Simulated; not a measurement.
Question: U LV, configuration [Ar] 3d10 4p6 4d2 4f2 (not the ground configuration). Calculated with a radial shooting solver on a logarithmic mesh with Libxc functionals: Dirac Kohn-Sham, SOGGA, spin-unpolarised, spherical densities, finite nucleus; open shells fill j = l - 1/2 first; Fermi nuclear charge, rms radius 5.8571 fm. Some entries of the table are withheld. Estimate them.

| orbital | occ. | eigenvalue (hartree) | <r^2> (bohr^2) |
|---|---|---|---|
| 1s1/2 | 2 | -4357.401 | 0.0002622 |
| 2s1/2 | 2 | -901.2155 | 0.003853 |
| 2p1/2 | 2 | -874.1065 | 0.002651 |
| 2p3/2 | 4 | -733.2117 | 0.003808 |
| 3s1/2 | 2 | -303.4749 | 0.02435 |
| 3p1/2 | 2 | -291.2808 | 0.02180 |
| 3p3/2 | 4 | -257.8362 | 0.02748 |
| 3d3/2 | 4 | -238.7179 | 0.02047 |
| 3d5/2 | 6 | -231.8446 | 0.02197 |
| 4s1/2 | 0 | -142.0425 | 0.09701 |
| 4p1/2 | 2 | (1) | 0.09443 |
| 4p3/2 | 4 | (2) | 0.1117 |
| 4d3/2 | 2 | -117.1473 | 0.1034 |
| 4d5/2 | 0 | -114.8729 | 0.1080 |
| 4f5/2 | 2 | -105.1252 | 0.08675 |
| 4f7/2 | 0 | -104.4089 | 0.08855 |
| 5p1/2 | 0 | -79.29943 | 0.2805 |
| 5p3/2 | 0 | -74.41057 | 0.3189 |
| 5d3/2 | 0 | -70.35496 | 0.3150 |
| 5d5/2 | 0 | -69.31831 | 0.3252 |
| 5f5/2 | 0 | -64.88215 | 0.3028 |
| 5f7/2 | 0 | -64.53833 | 0.3068 |

Answer: 
(1) 4p1/2 eigenvalue (hartree): -136.5833
(2) 4p3/2 eigenvalue (hartree): -125.5347

Run time: the run behind this needed 0.16 s (wall time) on one thread (processor not recorded).
